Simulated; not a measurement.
Cartesian coordinates in Å:
```
C 0.8660 1.9025 1.1210
C 0.8042 0.9532 0.3881
C 0.6617 -0.2071 -0.4611
F 0.8334 0.1300 -1.8046
Si -1.0683 -0.9961 -0.2428
H 0.9342 2.7469 1.7656
H 1.4344 -0.9440 -0.2111
H -2.0998 0.0149 -0.5726
H -1.1705 -2.1650 -1.1518
H -1.1954 -1.4352 1.1692
```

Charge 0, multiplicity 1.

List the B3LYP/def2-TZVPP orbital energies in eV (the Gaussian-basis code of the program). (Estimate.)

The program gave: Occupied: -1799.25, -671.54, -279.54, -277.36, -277.18, -143.81, -99.13, -99.12, -99.11, -32.82, -21.67, -19.45, -15.45, -15.01, -14.07, -14.01, -12.42, -10.53, -9.99, -9.79, -9.44, -8.30, -7.60. Lowest empty: -0.50, 0.17, 0.39, 0.95, 1.31, 1.64, 1.81, 2.12.

B3LYP here is the variant with VWN-RPA as its local correlation; programs differ in this.
